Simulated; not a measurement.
Consider the formal exchange of groups at the Al–B bond: `[AlH2][BH][GeH3]` + `CC/C(F)=C\F` → `F/C=[C](\F)[AlH2]` + `CC[BH][GeH3]`.

Computed with an electronic-structure code on PBE0-D4/def2-TZVP structures; ΔE is electronic, products minus reactants. CCSD(T)/CBS is the MP2 limit (def2-TZVPP, def2-QZVPP) plus CCSD(T) − MP2 in def2-TZVPP, frozen cores. Double bonds are as drawn, so ΔE can hold a change between cis and trans. For Ge outer-core shells are correlated without core-valence functions, which leaves a few kJ/mol of doubt a bond. Scalar relativity is left out up to krypton. Each species was taken in one conformer, which may not be the lowest.

`[AlH2][BH][GeH3]`:

Z-matrix (Å, degrees):
```
Ge
B 1 2.064
H 1 1.545 2 107.5
H 1 1.542 2 114.9 3 -119.0
H 1 1.542 2 112.1 3 117.7
Al 2 2.104 1 123.9 3 108.7
H 2 1.200 1 112.9 3 -69.9
H 6 1.593 2 120.3 1 90.7
H 6 1.593 2 120.8 1 -86.5
```

`CC/C(F)=C\F`:

```xyz
12

C     1.557    0.472    0.070
C     0.467   -0.592   -0.014
C    -0.839   -0.043   -0.441
F    -0.843    0.492   -1.677
C    -1.977   -0.006    0.233
F    -2.062   -0.511    1.471
H     2.510    0.021    0.352
H     1.305    1.229    0.816
H     1.691    0.972   -0.890
H     0.761   -1.368   -0.730
H     0.329   -1.082    0.952
H    -2.899    0.417   -0.142
```

`F/C=[C](\F)[AlH2]`:

Cartesian coordinates in Å:
```
F 2.056 1.205 1.029
C 1.235 0.458 0.300
C -0.084 0.398 0.493
F -0.614 1.142 1.488
Al -1.185 -0.737 -0.645
H 1.734 -0.109 -0.477
H -2.747 -0.818 -0.428
H -0.396 -1.538 -1.760
```

`CC[BH][GeH3]`:

Cartesian coordinates in Å:
```
C -0.585 -0.118 -1.539
C 0.488 0.759 -0.909
B 0.882 0.543 0.575
Ge -0.163 -0.704 1.855
H -1.516 -0.078 -0.968
H -0.813 0.188 -2.563
H -0.269 -1.163 -1.571
H 0.173 1.820 -0.917
H 1.400 0.780 -1.522
H 1.818 1.160 1.002
H -0.114 -2.162 1.350
H -1.658 -0.320 1.904
H 0.358 -0.703 3.303
```

```
            species  MP2/CBS(def2) energy (Eh)
 `[AlH2][BH][GeH3]`                -2346.39219
      `CC/C(F)=C\F`                 -355.28801
`F/C=[C](\F)[AlH2]`                 -519.38404
     `CC[BH][GeH3]`                -2182.32125
```

**Question.** Work out ΔE.

**Answer.** ΔE = (-519.38404) + (-2182.32125) − (-2346.39219) − (-355.28801) = -0.02509 Eh = -0.68 eV. CCSD(T)/CBS gives -0.59 eV.

Largest T1 diagnostic among the species: 0.013.

In def2-TZVPP, CCSD(T) changes the Hartree–Fock value by −0.04 eV (the triples alone add −0.02 eV) and MP2 changes it by −0.14 eV.

Wall times of runs on species here (8 to 13 atoms): PBE0-D4/def2-TZVPP single point (4 runs), 2.9 to 3.6 s each; MP2/def2-QZVPP single point (4 runs), 18 to 33 s each; PBE0-D4/def2-TZVP relaxation (4 runs), 28 to 62 s each; PBE0-D4/def2-TZVP vibrational analysis (3 runs), 2 to 2.5 min each; CCSD(T)/def2-TZVPP single point (4 runs), 97 s to 5.2 min each. They ran on 2 to 4 threads of Arm Neoverse V1 (where recorded). Some hosts were shared, so the times are rough. The program was a development build.
